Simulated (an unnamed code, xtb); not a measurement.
PBE against PBE0 for C2H5Te (SMILES [CH2][Te]C), multiplicity 2. Each level is taken at its own relaxed geometries (xtb for GFN2-xTB; the unnamed code for the rest; where no basis is named, def2-TZVP with def2 ECPs; DFT functionals carry a dispersion term only where D3 is named).

The structure compared is the lowest at PBE0 among those that both levels reach and that pass the checks made (modes over 15 cm⁻¹, clear bonding, no singlet with degenerate open orbitals and, where defined, T1 under 0.022 for singlets or 0.03 for open shells and <S²> within 0.1 of the pure value). Its geometry at PBE:

```xyz
8

C      0.7460     1.0039    -1.2187
Te    -1.1534     0.5322    -0.6381
C     -0.5761    -0.8324     0.9303
H      1.5888     0.7719    -0.5702
H      0.8753     1.6846    -2.0576
H     -0.0044    -1.6563     0.4910
H      0.0194    -0.2921     1.6736
H     -1.4957    -1.2120     1.3896
```
Charge 0, spin multiplicity 2.

| quantity | GFN2-xTB | PBE | PBE0 |
|---|---|---|---|
| mean C–H bond (Å) | 1.079 | 1.092 | (withheld) |
| shortest C–Te bond (Å) | 2.050 | 2.041 | (withheld) |
| longest C–Te bond (Å) | 2.153 | 2.158 | (withheld) |
| highest mode (cm⁻¹) | 3128 | 3217 | (withheld) |
| harmonic zero-point energy (kcal/mol) | 36.64 | 35.86 | (withheld) |

**Question.** Estimate the withheld PBE0 values from the levels shown.

**Answer.** 
- mean C–H bond (Å), PBE0: 1.085
- shortest C–Te bond (Å), PBE0: 2.028
- longest C–Te bond (Å), PBE0: 2.133
- highest mode (cm⁻¹), PBE0: 3305
- harmonic zero-point energy (kcal/mol), PBE0: 36.75

PBE − PBE0: mean C–H bond (Å) +0.007; shortest C–Te bond (Å) +0.013; longest C–Te bond (Å) +0.024; highest mode (cm⁻¹) -88; harmonic zero-point energy (kcal/mol) -0.89.

The ab initio and DFT runs are unrestricted. Only some starts were tried; other isomers or loose complexes may lie lower. Modes are matched by rank, not by symmetry. 

PBE0 is itself an approximate functional, so these are differences between two approximations. Differences are taken before rounding.
Like structures have the same bonds, angles within 12° and torsions within 30°; open shells and d-metal species must also agree within 0.045 Å and 12 % in the top mode, and such a diatomic may not be both longer by over 0.015 Å and stiffer by over 3 % at one level, to screen out the grossest mismatches of electronic state.
Spin–orbit coupling is left out, which matters for heavy atoms.
GFN2-xTB: This xTB method has no spin polarisation; the multiplicity only sets the occupations.
Bonds are judged by distance (1.2 times the sum of covalent radii, 1.32 for bridging hydrogen, 1.5 where pieces are held stiffly; atoms across a flat four-ring of two O, N, S or halogen bridges, and doubly bridged s-block atoms, are not joined).
